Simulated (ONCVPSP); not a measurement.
# PBE ONCV dataset for sulfur (S), scalar-relativistic all-electron reference.

The input file (ONCVPSP 4.0.1):

```
# ATOM AND REFERENCE CONFIGURATION
# atsym  z   nc   nv     iexc    psfile
  S 16.00    3    2        4      upf
#
#   n    l    f
    1    0    2.00
    2    0    2.00
    2    1    6.00
    3    0    1.00
    3    1    5.00
#
# PSEUDOPOTENTIAL AND OPTIMIZATION
# lmax
    2
#
#   l,   rc,      ep,       ncon, nbas, qcut
    0    1.30    0.00    4    7    5.00
    1    1.35    0.00    5   10    6.80
    2    1.15    0.02    4    9    7.10
#
# LOCAL POTENTIAL
# lloc, lpopt,  rc(5),   dvloc0
    4    5    0.80    6.00
#
# VANDERBILT-KLEINMAN-BYLANDER PROJECTORs
# l, nproj, debl
    0    2    0.80
    1    2    3.10
    2    3    2.40
#
# MODEL CORE CHARGE
# icmod, fcfact, rcfact
    3    5.75    1.30
#
# LOG DERIVATIVE ANALYSIS
# epsh1, epsh2, depsh
   -2.00    5.00    0.02
#
# OUTPUT GRID
# rlmax, drl
    6.00    0.01
#
# TEST CONFIGURATIONS
# ncnf
    4
# nvcnf
#   n    l    f
    2
    3    0    2.00
    3    1    4.00
#
    2
    3    0    2.00
    3    1    3.00
#
    2
    3    0    2.00
    3    1    2.00
#
    2
    3    0    2.00
    3    1    0.00
#
```

Command:

```bash
oncvpsp.x < S.dat > S.out
```

Output (shortened: citation, most of the input echo, consistency checks and plot data are left out):

```
ONCVPSP  (Optimized Norm-Conservinng Vanderbilt PSeudopotential)
scalar-relativistic version 4.0.1

#   n    l    f        energy (Ha)
    1    0    2.00    -8.8470652E+01
    2    0    2.00    -7.8331325E+00
    2    1    6.00    -5.8039557E+00
    3    0    1.00    -6.5900997E-01
    3    1    5.00    -2.7783898E-01

Reference configufation results
  iterations    24
  all-electron total energy (Ha)   -3.98666981D+02

Begin loop to  construct optimized pseudo wave functions
and semi-local pseudopoentials for all angular momenta

   Wellstate for l =  0  n =  4
     eigenvalue =   0.1410
     asymptotic potential =   0.6410
     half-point radius =  6.6790

Calculating optimized projector #   1

 for l=   0

    Fraction of norm inside rc  0.291654
    Optimizing pswf for qcut=   4.99 a_B^-1,  ecut=  12.46 Ha
    Residual kinetic energy error=  1.15D-03 Ha

    Energy error per electron        Cutoff
         Ha          eV             Ha
         0.01000     0.27211        9.00
         0.00100     0.02721       12.88
         0.00010     0.00272       27.14
         0.00001     0.00027       50.61

Calculating optimized projector #   2

 for l=   0

    Fraction of norm inside rc  0.052737
    Optimizing pswf for qcut=   4.99 a_B^-1,  ecut=  12.46 Ha
    Residual kinetic energy error=  6.30D-04 Ha

    Energy error per electron        Cutoff
         Ha          eV             Ha
         0.01000     0.27211        6.48
         0.00100     0.02721       11.27
         0.00010     0.00272       54.75
         0.00001     0.00027       97.66

   Wellstate for l =  1  n =  5
     eigenvalue =   2.8222
     asymptotic potential =   3.3222
     half-point radius =  3.2247

Calculating optimized projector #   1

 for l=   1

    Fraction of norm inside rc  0.218191
    Optimizing pswf for qcut=   6.80 a_B^-1,  ecut=  23.09 Ha
    Residual kinetic energy error=  1.47D-04 Ha

    Energy error per electron        Cutoff
         Ha          eV             Ha
         0.01000     0.27211        4.08
         0.00100     0.02721        6.08
         0.00010     0.00272       43.48
         0.00001     0.00027      172.92

Calculating optimized projector #   2

 for l=   1

    Fraction of norm inside rc  0.100508
    Optimizing pswf for qcut=   6.80 a_B^-1,  ecut=  23.09 Ha
    Residual kinetic energy error=  7.87D-03 Ha

    Energy error per electron        Cutoff
         Ha          eV             Ha
         0.01000     0.27211        9.43
         0.00100     0.02721      176.20
         0.00010     0.00272      227.31
         0.00001     0.00027      247.42

   Wellstate for l =  2  n =  3
     eigenvalue =   0.0200
     asymptotic potential =   0.5200
     half-point radius = 87.2683

   Wellstate for l =  2  n =  4
     eigenvalue =   2.4200
     asymptotic potential =   2.9200
     half-point radius =  2.4632

   Wellstate for l =  2  n =  5
     eigenvalue =   4.8200
     asymptotic potential =   5.3200
     half-point radius =  2.5409

Calculating optimized projector #   1

 for l=   2

    Fraction of norm inside rc  0.000026
    Optimizing pswf for qcut=   7.12 a_B^-1,  ecut=  25.32 Ha
    Residual kinetic energy error=  3.99D-04 Ha

    Energy error per electron        Cutoff
         Ha          eV             Ha
         0.01000     0.27211        0.00
         0.00100     0.02721        0.23

Calculating optimized projector #   2

 for l=   2

    Fraction of norm inside rc  0.205833
    Optimizing pswf for qcut=   7.12 a_B^-1,  ecut=  25.32 Ha
    Residual kinetic energy error=  1.82D-02 Ha

    Energy error per electron        Cutoff
         Ha          eV             Ha
         0.01000     0.27211       27.86
         0.00100     0.02721       54.93
         0.00010     0.00272      148.78
         0.00001     0.00027      290.46

Calculating optimized projector #   3

 for l=   2

    Fraction of norm inside rc  0.115456
    Optimizing pswf for qcut=   7.12 a_B^-1,  ecut=  25.32 Ha
    Residual kinetic energy error=  4.33D-02 Ha

    Energy error per electron        Cutoff
         Ha          eV             Ha
         0.01000     0.27211       32.18
         0.00100     0.02721       56.60
         0.00010     0.00272      155.70
         0.00001     0.00027      298.73

Construct Vanderbilt / Kleinmman-Bylander projectors

B matrix Hermiticity error, ll=   0
   1   2    2.9049E-05

  Orthonormal projector coefficients  1.5915E+01  3.9094E+00

B matrix Hermiticity error, ll=   1
   1   2   -1.5653E-04

  Orthonormal projector coefficients  1.7083E+01  2.5347E+00

B matrix Hermiticity error, ll=   2
   1   2    1.3873E-06
   1   3   -2.4812E-06
   2   3    1.5349E-04

  Orthonormal projector coefficients -1.8397E+02 -6.7876E+00 -2.5360E+00

Model core correction analysis
  based on d2Exc/dn_idn_j

d2excae - all-electron derivatives

   -3.675280D-02   -2.979551D-02
   -2.979658D-02   -2.732108D-02

d2excps - pseudofunction derivatives with no core correction

   -3.903621D-02   -3.139223D-02
   -3.139429D-02   -2.832216D-02

rms 2nd derivative error    1.682136E-03

rmatch, rhocmatch    0.9302    1.8384

Teter function model core charge with specified parameters

d2excps - pseudofunction derivatives with core correction

   -3.667486D-02   -2.986940D-02
   -2.987121D-02   -2.737717D-02

rms 2nd derivative error    7.115079E-05

Pseudoatom total energy   -9.739459

Diagnostic tests using Vanderbilt-Kleinman-Bylander pseudopotentials
  1 or more projectors used as specified by nproj input data

   l    rcore       rmatch      e in        delta e   norm test  slope test

   0   1.3003484   1.3398298  -0.6590100  -0.0000042   1.0000399   0.9999886
   0   1.3003484   1.3398298   0.1409900   0.0000084   1.0001536   1.0001536

   1   1.3559560   1.3971258  -0.2778390   0.0000029   1.0000334   1.0000169
   1   1.3559560   1.3971258   2.8221610   0.0000066   1.0002429   1.0002429

   2   1.1537192   1.1887486   0.0200000   0.0001002   1.0001262   1.0001262
   2   1.1537192   1.1887486   2.4200000   0.0000742   1.0001654   1.0001654
   2   1.1537192   1.1887486   4.8200000   0.0000068   1.0002976   1.0002976

 Testing for bound ghosts
   n   l    E NL Schr. Eq   E Basis Diag.   E Cutoff

   1   0       -0.659014       -0.644141    110.13

   2   1       -0.277836       -0.242785    270.74

       2                       -2.542524    414.36  WARNING - GHOST(-)

 Testing for highly-localized positive-energy ghosts
       l    <radius>/rc     E Basis Diag.   E Cutoff

       0        0.566240        4.080557    110.13  WARNING - GHOST(+)

       2        0.901640       91.918391    414.36  WARNING - GHOST(+)

       2        0.891012      151.800323    414.36  WARNING - GHOST(+)

Test configuration 0

   n   l     f        eae           eps        diff
   1   0  2.0000  -88.47065181
   2   0  2.0000   -7.83313254
   2   1  6.0000   -5.80395573
   3   0  1.0000   -0.65900997   -0.65901419   -4.23D-06
   3   1  5.0000   -0.27783898   -0.27783608    2.90D-06

    Total energies and differences
      AE_ref= -3.98666981D+02  AE_tst= -3.98666981D+02  dif=  0.00D+00
      PS_ref= -9.73945916D+00  PS_tst= -9.73945916D+00  dif=  2.31D-14
      PSP excitation error= -2.31D-14

Test configuration 1

   n   l     f        eae           eps        diff
   1   0  2.0000  -88.41652986
   2   0  2.0000   -7.78014389
   2   1  6.0000   -5.75147815
   3   0  2.0000   -0.63416348   -0.63416576   -2.29D-06
   3   1  4.0000   -0.25756665   -0.25757164   -4.99D-06

    Total energies and differences
      AE_ref= -3.98666981D+02  AE_tst= -3.99045897D+02  dif= -3.79D-01
      PS_ref= -9.73945916D+00  PS_tst= -1.01183876D+01  dif= -3.79D-01
      PSP excitation error=  1.24D-05

Test configuration 2

   n   l     f        eae           eps        diff
   1   0  2.0000  -88.85691563
   2   0  2.0000   -8.21160838
   2   1  6.0000   -6.18387562
   3   0  2.0000   -1.01539259   -1.01520940    1.83D-04
   3   1  3.0000   -0.61723853   -0.61705599    1.83D-04

    Total energies and differences
      AE_ref= -3.98666981D+02  AE_tst= -3.98613400D+02  dif=  5.36D-02
      PS_ref= -9.73945916D+00  PS_tst= -9.68592421D+00  dif=  5.35D-02
      PSP excitation error=  4.60D-05

Test configuration 3

   n   l     f        eae           eps        diff
   1   0  2.0000  -89.38912480
   2   0  2.0000   -8.72563029
   2   1  6.0000   -6.69971000
   3   0  2.0000   -1.44776377   -1.44700399    7.60D-04
   3   1  2.0000   -1.02822291   -1.02742371    7.99D-04

    Total energies and differences
      AE_ref= -3.98666981D+02  AE_tst= -3.97794495D+02  dif=  8.72D-01
      PS_ref= -9.73945916D+00  PS_tst= -8.86740945D+00  dif=  8.72D-01
      PSP excitation error=  4.36D-04

Test configuration 4

   n   l     f        eae           eps        diff
   1   0  2.0000  -90.69763880
   2   0  2.0000   -9.96383890
   2   1  6.0000   -7.94475087
   3   0  2.0000   -2.42275416   -2.41807275    4.68D-03

    Total energies and differences
      AE_ref= -3.98666981D+02  AE_tst= -3.94823714D+02  dif=  3.84D+00
      PS_ref= -9.73945916D+00  PS_tst= -5.90127258D+00  dif=  3.84D+00
      PSP excitation error=  5.08D-03
```

Note: ghosts flagged at negative energy: d at -69.2 eV; GHOST(+) flagged for s at 111.0 eV. A true bound ghost makes a file unfit for plane-wave use.

The run took about 5.9 s on one core of a shared server CPU.
